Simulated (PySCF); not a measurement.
Members of one series of related molecules.

All values: PBE0/pcSseg-1 (PySCF) at GFN2-xTB geometries, gas phase, one conformer each.

(1) Rank by LUMO energy, lowest first.
A. `C[SiH2]C[C@@H]([SiH3])C=O`
B. `O=C(NC)[C@H](C[SiH2]C)[SiH3]`
C. `CS[SiH2]C[C@H]([SiH3])C(C)=O`
D. `CC(=O)[C@@H]1C[Si@@H](C)[SiH2]1`
E. `C[SiH2][C@@H]1CC(=O)[C@@H]1[SiH3]`
F. `CC(=O)[C@@H]([SiH3])C[SiH2]CF`

(2) Rank by the lowest IAO charge on any atom, highest value first.
A. `[C@H](C[SiH2]SC)(C(C)=O)[SiH3]`
B. `C[SiH2]C[C@H]([SiH3])C(C)=O`
C. `CCC[C@H]([SiH3])C(C)=O`
D. `CC(=O)[C@H]([SiH3])C[SiH2][SiH3]`

(3) Rank by dipole moment, highest first.
A. `[CH3:1][NH:2][C:3](=[O:4])[C@@H:5]([SiH3:6])[CH2:7][SiH2:8][CH3:9]` with C1–N2–C3–O4 -2°, N2–C3–C5–Si6 -177°, C3–C5–C7–Si8 -60°, C5–C7–Si8–C9 50°
B. `[CH3:1][SiH2:2][CH2:3][C@H:4]([SiH2:5][F:6])[C:7]([CH3:8])=[O:9]` with C1–Si2–C3–C4 141°, Si2–C3–C4–Si5 169°, C3–C4–Si5–F6 54°, C3–C4–C7–C8 178°
C. `[CH3:1][SiH2:2][CH2:3][C@@H:4]([SiH3:5])[CH:6]=[O:7]` with C1–Si2–C3–C4 180°, Si2–C3–C4–Si5 174°, C3–C4–C6–O7 153°
D. `[CH3:1][C:2](=[O:3])[C@@H:4]1[CH2:5][Si@@H:6]([CH3:7])[SiH2:8]1` with C1–C2–C4–C5 -150°, C2–C4–C5–Si6 -76°, C4–C5–Si6–C7 -134°, C5–Si6–Si8–C4 18°, C2–C4–Si8–Si6 90°
E. `[CH3:1][S:2][SiH2:3][CH2:4][C@H:5]([SiH3:6])[C:7]([CH3:8])=[O:9]` with C1–S2–Si3–C4 177°, S2–Si3–C4–C5 152°, Si3–C4–C5–Si6 148°, C4–C5–C7–C8 -179°
F. `[CH3:1][SiH2:2][C@@H:3]1[CH2:4][C:5](=[O:6])[C@@H:7]1[SiH3:8]` with C1–Si2–C3–C4 -67°, Si2–C3–C4–C5 -136°, C3–C4–C5–O6 -169°, C4–C5–C7–Si8 111°, Si2–C3–C7–C5 132°

Results:

(1) C (-1.29 eV), F (-1.14 eV), A (-0.80 eV), E (-0.68 eV), D (-0.52 eV), B (0.35 eV).

(2) C (-0.476 e), D (-0.515 e), A (-0.539 e), B (-0.716 e).

(3) E (5.12 D), A (3.99 D), C (3.43 D), F (2.99 D), B (2.77 D), D (2.20 D).

All values together:

| SMILES | change | formula | μ (D) | HOMO (eV) | LUMO (eV) | lowest IAO charge (e) | highest IAO charge (e) | lowest Hirshfeld charge (e) | highest Hirshfeld charge (e) |
| --- | --- | --- | --- | --- | --- | --- | --- | --- | --- |
| C[SiH2]C[C@H]([SiH3])C(C)=O | parent | C5H14OSi2 | 2.33 | -7.16 | -0.55 | -0.716 (C) | +0.767 (Si) | -0.232 (O) | +0.343 (Si) |
| CCC[C@H]([SiH3])C(C)=O | Si replaced by C | C6H14OSi | 2.67 | -7.14 | -0.48 | -0.476 (C) | +0.612 (Si) | -0.235 (O) | +0.322 (Si) |
| CC(=O)[C@H]([SiH3])C[SiH2][SiH3] | C replaced by Si | C4H14OSi3 | 2.66 | -7.24 | -0.67 | -0.515 (C) | +0.614 (Si) | -0.231 (O) | +0.325 (Si) |
| CNC(=O)[C@@H]([SiH3])C[SiH2]C | NH inserted into a C-C bond | C5H15NOSi2 | 3.99 | -7.47 | 0.35 | -0.715 (C) | +0.751 (Si) | -0.250 (O) | +0.339 (Si) |
| CC(=O)[C@@H]1C[Si@@H](C)[SiH2]1 | ring closed by a new Si-Si bond | C5H12OSi2 | 2.20 | -6.99 | -0.52 | -0.718 (C) | +0.672 (Si) | -0.221 (O/C) | +0.294 (Si) |
| CC(=O)[C@@H]([SiH3])C[SiH2]CF | H on C replaced by F | C5H13FOSi2 | 4.33 | -7.07 | -1.14 | -0.541 (C) | +0.772 (Si) | -0.164 (O) | +0.335 (Si) |
| C[SiH2]C[C@@H]([SiH3])C=O | terminal C group replaced by H | C4H12OSi2 | 3.43 | -7.25 | -0.80 | -0.716 (C) | +0.766 (Si) | -0.237 (O) | +0.350 (Si) |
| CS[SiH2]C[C@H]([SiH3])C(C)=O | S inserted into a C-Si bond | C5H14OSSi2 | 5.12 | -5.88 | -1.29 | -0.539 (C) | +0.723 (Si) | -0.167 (S) | +0.330 (Si) |
| C[SiH2]C[C@H]([SiH2]F)C(C)=O | H on Si replaced by F | C5H13FOSi2 | 2.77 | -7.63 | -0.89 | -0.728 (C) | +1.089 (Si) | -0.225 (C) | +0.431 (Si) |
| C[SiH2][C@@H]1CC(=O)[C@@H]1[SiH3] | ring closed by a new C-C bond | C5H12OSi2 | 2.99 | -7.17 | -0.68 | -0.712 (C) | +0.745 (Si) | -0.245 (O) | +0.338 (Si) |

Conformers: `[CH3:1][SiH2:2][CH2:3][C@H:4]([SiH3:5])[C:6]([CH3:7])=[O:8]` with C1–Si2–C3–C4 -175°, Si2–C3–C4–Si5 -174°, C3–C4–C6–C7 -149°; `[CH3:1][CH2:2][CH2:3][C@H:4]([SiH3:5])[C:6]([CH3:7])=[O:8]` with C1–C2–C3–C4 180°, C2–C3–C4–Si5 -173°, C3–C4–C6–C7 -144°; `[CH3:1][C:2](=[O:3])[C@H:4]([SiH3:5])[CH2:6][SiH2:7][SiH3:8]` with C1–C2–C4–Si5 -90°, C2–C4–C6–Si7 -68°, C4–C6–Si7–Si8 172°; `[CH3:1][NH:2][C:3](=[O:4])[C@@H:5]([SiH3:6])[CH2:7][SiH2:8][CH3:9]` with C1–N2–C3–O4 -2°, N2–C3–C5–Si6 -177°, C3–C5–C7–Si8 -60°, C5–C7–Si8–C9 50°; `[CH3:1][C:2](=[O:3])[C@@H:4]1[CH2:5][Si@@H:6]([CH3:7])[SiH2:8]1` with C1–C2–C4–C5 -150°, C2–C4–C5–Si6 -76°, C4–C5–Si6–C7 -134°, C5–Si6–Si8–C4 18°, C2–C4–Si8–Si6 90°; `[CH3:1][C:2](=[O:3])[C@@H:4]([SiH3:5])[CH2:6][SiH2:7][CH2:8][F:9]` with C1–C2–C4–Si5 78°, C2–C4–C6–Si7 -33°, C4–C6–Si7–C8 -156°, C6–Si7–C8–F9 62°; `[CH3:1][SiH2:2][CH2:3][C@@H:4]([SiH3:5])[CH:6]=[O:7]` with C1–Si2–C3–C4 180°, Si2–C3–C4–Si5 174°, C3–C4–C6–O7 153°; `[CH3:1][S:2][SiH2:3][CH2:4][C@H:5]([SiH3:6])[C:7]([CH3:8])=[O:9]` with C1–S2–Si3–C4 177°, S2–Si3–C4–C5 152°, Si3–C4–C5–Si6 148°, C4–C5–C7–C8 -179°; `[CH3:1][SiH2:2][CH2:3][C@H:4]([SiH2:5][F:6])[C:7]([CH3:8])=[O:9]` with C1–Si2–C3–C4 141°, Si2–C3–C4–Si5 169°, C3–C4–Si5–F6 54°, C3–C4–C7–C8 178°; `[CH3:1][SiH2:2][C@@H:3]1[CH2:4][C:5](=[O:6])[C@@H:7]1[SiH3:8]` with C1–Si2–C3–C4 -67°, Si2–C3–C4–C5 -136°, C3–C4–C5–O6 -169°, C4–C5–C7–Si8 111°, Si2–C3–C7–C5 132°.

Problem. Give the shifts from the parent, `C[SiH2]C[C@H]([SiH3])C(C)=O`.

Solution. 
```
                           SMILES  change in μ (D)  change in HOMO (eV)  change in LUMO (eV)
           CCC[C@H]([SiH3])C(C)=O            +0.34                +0.02                +0.07
 CC(=O)[C@H]([SiH3])C[SiH2][SiH3]            +0.33                -0.08                -0.12
    CNC(=O)[C@@H]([SiH3])C[SiH2]C            +1.66                -0.31                +0.90
  CC(=O)[C@@H]1C[Si@@H](C)[SiH2]1            -0.13                +0.17                +0.03
    CC(=O)[C@@H]([SiH3])C[SiH2]CF            +2.00                +0.09                -0.59
        C[SiH2]C[C@@H]([SiH3])C=O            +1.10                -0.09                -0.25
     CS[SiH2]C[C@H]([SiH3])C(C)=O            +2.79                +1.28                -0.74
     C[SiH2]C[C@H]([SiH2]F)C(C)=O            +0.44                -0.47                -0.34
C[SiH2][C@@H]1CC(=O)[C@@H]1[SiH3]            +0.66                -0.01                -0.13
```

Time and hardware: 10 timed runs behind this (PBE0/pcSseg-1 NMR shielding; inputs of 19 to 24 atoms) needed 61 s to 2.1 min of wall time each (median 1.9 min), on one thread of Arm Neoverse N1. The hosts were shared with other jobs, which can slow a run.
